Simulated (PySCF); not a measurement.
CH6AlClOSi, SMILES [CH3][Al]([Cl])[O][SiH3].

The structure is a stationary point at PBE-D3(BJ)/def2-SVP. The structure was generated by enumeration; whether it is a known compound was not checked. Other conformers were not sampled.

The numbers are results of PBE-D3(BJ)/def2-SVP (PySCF), not measurements.

Frequencies are harmonic and unscaled.

A small imaginary wavenumber (i) marks a very flat motion, where grid noise or a shallow saddle decides the sign.

Problem. Estimate the vibrational spectrum. (Estimate from the structure and the level; the computed values follow.)

Solution. 
| mode | ν (cm⁻¹) | IR (km/mol) | moving atoms (share of kinetic energy) |
|---|---|---|---|
| 1 | 9i | 0.1 | H 99 % |
| 2 | 16 | 0.1 | H 97 % |
| 3 | 37 | 0.9 | Si 31 %, Cl 27 %, O 18 %, H 14 % |
| 4 | 73 | 0.4 | O 56 %, H 18 %, C 10 %, Si 9 % |
| 5 | 146 | 3.8 | C 35 %, H 27 %, Cl 19 %, Si 8 % |
| 6 | 208 | 21.1 | Al 59 %, O 17 %, H 16 % |
| 7 | 211 | 18.1 | O 51 %, Cl 18 %, Al 14 %, C 9 % |
| 8 | 416 | 12.0 | Cl 34 %, C 24 %, Si 18 %, Al 9 %, H 9 % |
| 9 | 572 | 28.0 | Al 41 %, H 23 %, Si 15 %, Cl 14 % |
| 10 | 647 | 47.5 | H 76 %, C 18 % |
| 11 | 686 | 54.6 | Al 47 %, C 32 %, H 14 % |
| 12 | 698 | 15.6 | H 77 % |
| 13 | 710 | 163.6 | H 65 %, Al 12 %, C 10 % |
| 14 | 711 | 53.9 | H 84 %, Si 9 % |
| 15 | 917 | 68.8 | H 96 % |
| 16 | 918 | 69.1 | H 96 % |
| 17 | 960 | 423.9 | H 85 %, Si 13 % |
| 18 | 1078 | 441.3 | O 75 %, Al 11 % |
| 19 | 1167 | 32.1 | H 78 %, C 21 % |
| 20 | 1374 | 1.3 | H 96 % |
| 21 | 1376 | 2.4 | H 95 % |
| 22 | 2157 | 106.3 | H 97 % |
| 23 | 2163 | 125.4 | H 97 % |
| 24 | 2163 | 147.3 | H 96 % |
| 25 | 2976 | 0.6 | H 97 % |
| 26 | 3069 | 0.8 | H 91 %, C 9 % |
| 27 | 3089 | 1.8 | H 91 %, C 9 % |
